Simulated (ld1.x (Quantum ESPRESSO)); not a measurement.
## Ge: ultrasoft pseudisation with PBE, fully relativistic reference atom.

| Item | Value |
| --- | --- |
| Element | Ge (Z = 32) |
| Generator | ld1.x (Quantum ESPRESSO) 7.5 |
| Type | ultrasoft |
| Functional | PBE |
| Relativity | fully relativistic |
| Frozen core | [Ar] 3d10 |
| Valence charge | 4 |
| Reference configuration | 4s2 4p2 |
| Partial waves | 4s (bound): rcut 1.20, rcutus 1.35 bohr; 4s channel at 0.5 Ry: rcut 1.20, rcutus 1.35 bohr; 4p (bound): rcut 1.95, rcutus 2.30 bohr; 4p channel at 0.15 Ry: rcut 1.95, rcutus 2.30 bohr |
| Local potential | all-electron potential smoothed inside 1.30 bohr (lloc = -1) |
| Core correction | Bessel-smoothed model core, default radius (core density twice the valence density) |
| Augmentation charge | built from norm-conserving waves at rcut, not smoothed further |

Open shells are filled in proportion to 2j + 1 (rel_dist='average').

Question: Is a potential produced?

Answer: No. ld1.x (Quantum ESPRESSO) 7.5 stopped with "run_pseudo: Errors in PS-KS equation": the pseudo-atom solver did not find the valence states with the expected number of nodes, which is the usual sign of a ghost state. Before that it printed "Warning: n=1, l=0 expected 0 nodes, found 1".

Time and hardware: the run behind this lasted 1.2 s of wall time on one thread (processor not recorded).
